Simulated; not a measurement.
## Nudged elastic band run: AlBCl3H3O

input.yaml

```yaml
crystal:
  periodic: [false, false, false]
  atoms:
    - { symbol: Al, position_ang: [0.188241, -1.563194, 0.367538] }
    - { symbol: Cl, position_ang: [2.400049, -1.286232, 0.588726] }
    - { symbol: H, position_ang: [-0.227871, -2.363779, -0.956353] }
    - { symbol: H, position_ang: [-0.656253, -1.516198, 1.713342] }
    - { symbol: B, position_ang: [-0.327849, 1.580183, -0.071376] }
    - { symbol: O, position_ang: [-0.251863, 0.263144, -0.536357] }
    - { symbol: Cl, position_ang: [-0.620458, 2.883063, -1.265267] }
    - { symbol: Cl, position_ang: [-0.157055, 1.890905, 1.659216] }
    - { symbol: H, position_ang: [-0.346842, 0.112208, -1.499469] }
magnetization:
  spin_polarized: true
basis:
  gaussian: { orbitals: "6-31G" }
hamiltonian:
  xc: b3lyp
neb:
  order_check: false
  images: 9
  f_tol: 0.5
  max_iterations: 51
  final_atoms:
    - { symbol: Al, position_ang: [0.01907263, -1.61309883, 0.09371051] }
    - { symbol: Cl, position_ang: [1.82034862, -0.02788741, 0.52602118] }
    - { symbol: H, position_ang: [0.28036345, -2.36246673, -1.2808991] }
    - { symbol: H, position_ang: [-0.50903938, -2.20855249, 1.46651035] }
    - { symbol: B, position_ang: [0.25826225, 1.25237741, 0.01165452] }
    - { symbol: O, position_ang: [-0.72679349, 0.12981358, -0.22415243] }
    - { symbol: Cl, position_ang: [0.67227746, 2.15589399, -1.53845876] }
    - { symbol: Cl, position_ang: [-0.19430362, 2.29214924, 1.46095095] }
    - { symbol: H, position_ang: [-1.62008891, 0.38187124, -0.51533722] }
  initial_path:
    images:
      - { positions_ang: [[0.188241, -1.563194, 0.367538], [2.400049, -1.286232, 0.588726], [-0.227871, -2.363779, -0.956353], [-0.656253, -1.516198, 1.713342], [-0.327849, 1.580183, -0.071376], [-0.251863, 0.263144, -0.536357], [-0.620458, 2.883063, -1.265267], [-0.157055, 1.890905, 1.659216], [-0.346842, 0.112208, -1.499469]] }
      - { positions_ang: [[0.12190549, -1.52180025, 0.40749402], [2.31787139, -1.01643607, 0.49032251], [-0.2028125, -2.37968774, -0.86498539], [-0.62408638, -1.55015088, 1.77448555], [-0.21982086, 1.52437243, -0.06814819], [-0.35231152, 0.23647344, -0.61121611], [-0.39881372, 2.85894325, -1.18722779], [-0.22718033, 1.73072449, 1.63188934], [-0.41465256, 0.11766134, -1.57261393]] }
      - { positions_ang: [[0.05556997, -1.48040651, 0.44745004], [2.23569379, -0.74664014, 0.39191901], [-0.17775401, -2.39559649, -0.77361778], [-0.59191976, -1.58410375, 1.83562909], [-0.11179273, 1.46856185, -0.06492038], [-0.45276004, 0.20980288, -0.68607521], [-0.17716945, 2.8348235, -1.10918858], [-0.29730565, 1.57054398, 1.60456268], [-0.48246312, 0.12311468, -1.64575887]] }
      - { positions_ang: [[-0.01076554, -1.43901276, 0.48740606], [2.15351618, -0.47684422, 0.29351552], [-0.15269551, -2.41150523, -0.68225017], [-0.55975314, -1.61805663, 1.89677264], [-0.00376459, 1.41275128, -0.06169257], [-0.55320856, 0.18313231, -0.76093432], [0.04447483, 2.81070375, -1.03114937], [-0.36743098, 1.41036346, 1.57723602], [-0.55027368, 0.12856802, -1.7189038]] }
      - { positions_ang: [[-0.07710106, -1.39761901, 0.52736207], [2.07133857, -0.20704829, 0.19511202], [-0.12763701, -2.42741398, -0.59088256], [-0.52758652, -1.6520095, 1.95791619], [0.10426354, 1.35694071, -0.05846476], [-0.65365708, 0.15646175, -0.83579342], [0.26611911, 2.786584, -0.95311016], [-0.43755631, 1.25018295, 1.54990936], [-0.61808424, 0.13402137, -1.79204873]] }
      - { positions_ang: [[-0.14343657, -1.35622526, 0.56731809], [1.98916096, 0.06274764, 0.09670853], [-0.10257851, -2.44332272, -0.49951496], [-0.4954199, -1.68596238, 2.01905973], [0.21229168, 1.30113014, -0.05523695], [-0.7541056, 0.12979119, -0.91065253], [0.48776338, 2.76246426, -0.87507095], [-0.50768164, 1.09000244, 1.5225827], [-0.6858948, 0.13947471, -1.86519366]] }
      - { positions_ang: [[-0.11093473, -1.40759998, 0.47259658], [1.95539849, 0.04462063, 0.18257106], [-0.02599012, -2.42715152, -0.65579178], [-0.4981438, -1.7904804, 1.90854986], [0.22148579, 1.29137959, -0.04185866], [-0.74864318, 0.12979567, -0.77335251], [0.5246662, 2.6411502, -1.00774852], [-0.44500603, 1.3304318, 1.51025635], [-0.87273362, 0.18795401, -1.59522238]] }
      - { positions_ang: [[-0.07843289, -1.45897469, 0.37787506], [1.92163603, 0.02649362, 0.26843359], [0.05059827, -2.41098033, -0.81206861], [-0.50086769, -1.89499842, 1.79803998], [0.23067991, 1.28162905, -0.02848036], [-0.74318076, 0.12980015, -0.63605249], [0.56156901, 2.51983615, -1.14042608], [-0.38233043, 1.57086116, 1.49793], [-1.05957245, 0.23643332, -1.32525109]] }
      - { positions_ang: [[-0.04593105, -1.5103494, 0.28315355], [1.88787356, 0.00836661, 0.35429612], [0.12718667, -2.39480913, -0.96834544], [-0.50359159, -1.99951645, 1.68753011], [0.23987402, 1.2718785, -0.01510207], [-0.73771833, 0.12980463, -0.49875247], [0.59847183, 2.39852209, -1.27310364], [-0.31965483, 1.81129052, 1.48560365], [-1.24641127, 0.28491263, -1.0552798]] }
      - { positions_ang: [[-0.01342921, -1.56172412, 0.18843203], [1.85411109, -0.0097604, 0.44015865], [0.20377506, -2.37863793, -1.12462227], [-0.50631549, -2.10403447, 1.57702023], [0.24906814, 1.26212796, -0.00172377], [-0.73225591, 0.1298091, -0.36145245], [0.63537464, 2.27720804, -1.4057812], [-0.25697923, 2.05171988, 1.4732773], [-1.43325009, 0.33339193, -0.78530851]] }
      - { positions_ang: [[0.01907263, -1.61309883, 0.09371051], [1.82034862, -0.02788741, 0.52602118], [0.28036345, -2.36246673, -1.2808991], [-0.50903938, -2.20855249, 1.46651035], [0.25826225, 1.25237741, 0.01165452], [-0.72679349, 0.12981358, -0.22415243], [0.67227746, 2.15589399, -1.53845876], [-0.19430362, 2.29214924, 1.46095095], [-1.62008891, 0.38187124, -0.51533722]] }
```

Command:

```bash
$ dft run input.yaml --threads 2 --pin off --max-ram 3072MiB --backend cpu --events-out ev --progress --plain --runs-dir out
```

Output, in part (warnings, iteration lines, the closing report on the highest movable image, with atoms numbered from 0):

```
NEB end point (image 0): max|allowed force component| = 2.912e-2 eV/Å (the criterion of neb.relax_end_points is 1.000e-1)
NEB end point (image 10): max|allowed force component| = 1.298e-2 eV/Å (the criterion of neb.relax_end_points is 1.000e-1)
NEB iter   1: max|band force component| = 2.113e1 eV/Å  barrier→ = 2.9699 eV  barrier← = 2.8399 eV  Δτ_max = 0.1979 Å  (299 SCF iters)
NEB iter   2: max|band force component| = 3.109e0 eV/Å  barrier→ = 1.0618 eV  barrier← = 0.9318 eV  Δτ_max = 0.2000 Å  (285 SCF iters)
NEB iter   3: max|band force component| = 2.330e0 eV/Å  barrier→ = 0.6975 eV  barrier← = 0.5675 eV  Δτ_max = 0.1976 Å  (265 SCF iters)
NEB iter   4: max|band force component| = 1.072e0 eV/Å  barrier→ = 0.4946 eV  barrier← = 0.3645 eV  Δτ_max = 0.1993 Å  (260 SCF iters)
NEB iter   5: max|band force component| = 7.843e-1 eV/Å  barrier→ = 0.3288 eV  barrier← = 0.1987 eV  Δτ_max = 0.1932 Å  (255 SCF iters)
NEB iter   6: max|band force component| = 8.455e-1 eV/Å  barrier→ = 0.2407 eV  barrier← = 0.1106 eV  Δτ_max = 0.0713 Å  (250 SCF iters)
NEB iter   7: max|band force component| = 2.826e-1 eV/Å  barrier→ = 0.2311 eV  barrier← = 0.1010 eV  CI = image 6  Δτ_max = 0.0000 Å  (479 SCF iters)
Total energy: -46939.46557676 eV, -1724.9935432334 hartree
Atom 0 at     0.007776    -1.542012     0.286080 Å, force     0.020976    -0.006722    -0.025808 eV/Å
Atom 1 at     1.911882    -0.075760     0.414962 Å, force    -0.036925     0.030524     0.006241 eV/Å
Atom 2 at     0.057499    -2.524062    -0.959739 Å, force     0.048729    -0.051719    -0.014633 eV/Å
Atom 3 at    -0.543712    -1.764825     1.749991 Å, force    -0.012030    -0.035204     0.009057 eV/Å
Atom 4 at     0.090727     1.270735     0.021880 Å, force     0.016653     0.140093     0.006200 eV/Å
Atom 5 at    -0.669191     0.114749    -0.500516 Å, force     0.057585     0.060940     0.072988 eV/Å
Atom 6 at     0.500402     2.515045    -1.255003 Å, force     0.030897    -0.133662     0.083783 eV/Å
Atom 7 at    -0.409968     1.841990     1.676081 Å, force     0.007298    -0.033255    -0.132828 eV/Å
Atom 8 at    -0.945318     0.164239    -1.433735 Å, force    -0.133182     0.029006    -0.005001 eV/Å
Dipole moment:    -0.517624    -0.480641    -0.467043 e Å
```

The run converged. The threshold of 0.5 eV/Å is loose, so the images may lie well off the minimum-energy path. The order of the stationary point at the top wasn't checked. Limits of this set-up: no polarisation functions.

Final band (atoms are numbered from 1 in the order of the input):

| image | path coordinate (Å) | energy (eV) | Cl2–B5 (Å) |
| --- | --- | --- | --- |
| 0 | 0.00 | 0.000 | 4.01 |
| 1 | 0.39 | 0.007 | 3.83 |
| 2 | 0.77 | 0.029 | 3.64 |
| 3 | 1.16 | 0.067 | 3.42 |
| 4 | 1.54 | 0.125 | 3.17 |
| 5 | 1.93 | 0.198 | 2.77 |
| 6 | 2.31 | 0.231 | 2.30 |
| 7 | 2.70 | 0.179 | 2.17 |
| 8 | 3.08 | 0.150 | 2.12 |
| 9 | 3.47 | 0.135 | 2.10 |
| 10 | 3.86 | 0.130 | 2.08 |

The run took 2.8 min on 2 threads of Intel(R) Xeon(R) 6975P-C (Granite Rapids) (shared host), peak memory 0.32 GiB.
